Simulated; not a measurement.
Values are calculated unless marked as measured or tabulated.
Species: Es31+. Configuration: [Xe] 4f14 (the NIST ground configuration). Level of theory: Dirac Kohn-Sham, exchange-only PBE, spin-unpolarised, spherical densities, finite nucleus; Fermi nuclear charge, rms radius 5.85 fm (estimated from 0.836 A^(1/3) + 0.57 fm) (a radial shooting solver on a logarithmic mesh with Libxc functionals).

Unscreened Slater integrals over Kohn-Sham orbitals (hartree). Large and small components are both included. Empty in this configuration: 5d3/2.

| integral | value |
|---|---|
| F0(5p3/2,5p3/2) | 1.4602 |
| F2(5p3/2,5p3/2) | 0.78366 |
| F0(5p3/2,5p1/2) | 1.5272 |
| G2(5p3/2,5p1/2) | 0.75761 |
| F0(5p3/2,5s1/2) | 1.5383 |
| G1(5p3/2,5s1/2) | 0.97233 |
| F0(5p3/2,4f7/2) | 1.7891 |
| F2(5p3/2,4f7/2) | 0.58206 |
| G2(5p3/2,4f7/2) | 0.16932 |
| G4(5p3/2,4f7/2) | 0.16154 |
| F0(5p3/2,5d3/2) | 1.4332 |
| F2(5p3/2,5d3/2) | 0.76088 |
| G1(5p3/2,5d3/2) | 0.96514 |
| G3(5p3/2,5d3/2) | 0.61857 |
| F0(5p1/2,5p1/2) | 1.6113 |
| F0(5p1/2,5s1/2) | 1.6250 |
| G1(5p1/2,5s1/2) | 1.1193 |
| F0(5p1/2,4f7/2) | 1.9370 |
| G4(5p1/2,4f7/2) | 0.20986 |
| F0(5p1/2,5d3/2) | 1.4956 |
| G1(5p1/2,5d3/2) | 0.93479 |
| F0(5s1/2,5s1/2) | 1.6394 |
| F0(5s1/2,4f7/2) | 1.9615 |
| G3(5s1/2,4f7/2) | 0.22898 |
| F0(5s1/2,5d3/2) | 1.5059 |
| G2(5s1/2,5d3/2) | 0.71972 |
| F0(4f7/2,4f7/2) | 2.9720 |
| F2(4f7/2,4f7/2) | 1.5582 |
| F4(4f7/2,4f7/2) | 1.0126 |
| F6(4f7/2,4f7/2) | 0.73939 |
| F0(4f7/2,5d3/2) | 1.7446 |
| F2(4f7/2,5d3/2) | 0.54795 |
| G3(4f7/2,5d3/2) | 0.16996 |
| G5(4f7/2,5d3/2) | 0.14449 |
| F0(5d3/2,5d3/2) | 1.4087 |
| F2(5d3/2,5d3/2) | 0.74389 |

Cost: the run behind this took 0.15 s of wall time on one thread (processor not recorded).
